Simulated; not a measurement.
Reactions of `[OH][GeH2][O][SiH](O)O`.

Gas-phase electronic energies from the program, PBE0-D4/def2-TZVP geometries. CCSD(T)/CBS adds triple-zeta CCSD(T) − MP2 to the extrapolated MP2 energy (def2 sets, frozen cores). This one scheme is used for every species. Functionals use def2-TZVPP. Open shells (•) are unrestricted, without spin–orbit coupling. For Br, Ge outer-core shells are correlated without core-valence functions, which leaves a few kJ/mol of doubt a bond. Scalar relativity is left out up to krypton. Each species was taken in one conformer, which may not be the lowest.

| reaction | ωB97M-V (eV) | ωB97X-V (eV) | r2SCAN-D4 (eV) | CCSD(T)/CBS(def2) (eV) |
| --- | --- | --- | --- | --- |
| `[OH][GeH2][O][SiH](O)O` → `[OH][GeH2][OH]` + `O[Si]O` | 2.79 | 2.94 | 3.00 | 2.90 |
| `[OH][GeH2][O][SiH](O)O` → `[O][GeH2][OH]`• + `O[SiH]O`• | 6.28 | 6.18 | 5.92 | 6.38 |
| `[OH][GeH2][O][SiH](O)O` + CH₃SH → `C[S][GeH2][OH]` + `O[SiH](O)O` | 0.16 | 0.18 | 0.11 | 0.14 |
| `[OH][GeH2][O][SiH](O)O` + HBr → `O[SiH](O)Br` + `[OH][GeH2][OH]` | 0.41 | 0.41 | 0.38 | 0.41 |
| `[OH][GeH2][O][SiH](O)O` → `[OH]`• + `O[SiH][O][GeH2][OH]`• | 6.09 | 6.00 | 5.81 | 6.13 |
| `[OH][GeH2][O][SiH](O)O` + H₂ → `O[SiH2]O` + `[OH][GeH2][OH]` | 1.34 | 1.31 | 1.37 | 1.34 |
| `[OH][GeH2][O][SiH](O)O` + CH₄ → `C[SiH](O)[O][GeH2][OH]` + H₂O | 1.24 | 1.24 | 1.27 | 1.23 |
| `[OH][GeH2][O][SiH](O)O` → `[OH][GeH2]`• + `[O][SiH](O)O`• | 5.07 | 5.12 | 4.86 | 5.32 |
| `[OH][GeH2][O][SiH](O)O` + `O[Si](F)(F)CCl` → `[OH][GeH2][CH2]Cl` + `O[SiH](O)O[Si](O)(F)F` | -0.61 | -0.59 | -0.62 | -0.67 |
| `[OH][GeH2][O][SiH](O)O` + `O[Si](F)(F)F` → `O[SiH](O)O[Si](F)(F)F` + `[OH][GeH2][OH]` | 0.09 | 0.08 | 0.08 | 0.08 |

Largest T1 diagnostic: 0.015, for `[O][GeH2][OH]`•.

Wall times of runs on species here (2 to 14 atoms): PBE0-D4/def2-TZVPP single point (24 runs), 0.05 to 21 s each on 2 to 4 threads, plus one NVIDIA H100 GPU for 4 of the runs; PBE0-D4/def2-TZVP vibrational analysis (19 runs), 0.15 s to 2.5 min each on 2 to 4 threads, plus one NVIDIA H100 GPU for one of the runs. They ran on various AMD EPYC, Arm Neoverse and Intel Xeon processors (where recorded). Some hosts and some GPUs were shared, so the times are rough. The program was a development build.
